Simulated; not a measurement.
# A basis-limit estimate, worked out

An elementary step of CH5BCl2O, closed shell (CH₃BCl₂O ([CH3][O][B]([Cl])[Cl]) + H₂ → BHCl₂ ([Cl][BH][Cl]) + CH₄O ([CH3][OH]) (still joined by a long B–O bond); bonds formed: B1–H7, O2–H6; bonds broken: H6–H7; bonds weakened to dative contacts: B1–O2). “Start” is the structure reached by relaxing down from the saddle towards the reactants; PBE0-D4/def2-TZVP structures. The saddle:

```tsv
atom	x (Å)	y (Å)	z (Å)
B1	-0.5134	0.1570	1.0541
O2	0.4791	-0.4960	0.1103
C3	0.3962	-0.3482	-1.3049
Cl4	-1.1523	-0.9698	2.2812
Cl5	-1.6757	1.2977	0.3042
H6	0.8841	0.4143	0.8851
H7	0.4428	0.9174	1.6590
H8	0.3481	0.7023	-1.5963
H9	1.2861	-0.8135	-1.7252
H10	-0.4948	-0.8612	-1.6675
```

Computed with an electronic-structure code (basis: def2-TZVPP and def2-QZVPP); correlated methods freeze the cores.

Energies in eV:

| quantity | saddle | start |
| --- | --- | --- |
| Hartree–Fock, triple zeta (X = 3) | -28828.00775 | -28830.68394 |
| Hartree–Fock, quadruple zeta (X = 4) | -28828.87443 | -28831.56501 |
| MP2 correlation, X = 3 | -25.54607 | -24.87317 |
| MP2 correlation, X = 4 | -27.65643 | -26.96897 |
| CCSD(T) correlation, X = 3 | -27.96939 | -27.35793 |

Q: Work out the barrier at the basis limit: extrapolate Hartree–Fock as E(X) = E∞ + A exp(−7.88 √X) and the MP2 correlation as E(X) = E∞ + B X^−2.97 (the exponents that Neese and Valeev fitted for def2-TZVPP and QZVPP), then add CCSD(T) − MP2 in triple zeta.

A: Each step is linear, so take the differences first (saddle − start): Hartree–Fock 2.67619 (X = 3) and 2.69058 (X = 4); MP2 correlation -0.67290 and -0.68746; CCSD(T) correlation -0.61146.
Two points give E∞ = E(4) + w [E(4) − E(3)], with w = 1/(exp(7.88 (2 − √3)) − 1) = 0.1377 for Hartree–Fock and w = 1/((4/3)^2.97 − 1) = 0.7407 for the correlation.
Hartree–Fock: 2.69058 + 0.1377 × 0.01439 = 2.6926 eV.
MP2 correlation: -0.68746 + 0.7407 × (-0.01456) = -0.6982 eV.
CCSD(T) − MP2: -0.61146 − (-0.67290) = 0.0614 eV.
Sum: 2.6926 + (-0.6982) + 0.0614 = 2.0558 eV, or 47.41 kcal/mol. Plain CCSD(T) in triple zeta gives 2.0647 eV, so the larger basis shifts the result by -0.0089 eV.

The T1 diagnostic stays at or below 0.012.

Labels in which every atom is bracketed show which atoms are joined, not bond orders.

For scale, one of the runs: CCSD(T)/def2-TZVPP, 247 basis functions, launched by `dft run in.yaml --threads 4 --pin off --events-out ev --progress --plain --max-ram 9574MiB`. Time: 100 s of wall clock on 4 CPU threads of a Oxide Virtual Turin-like; the host was shared. Peak host memory: 5.1 GiB.
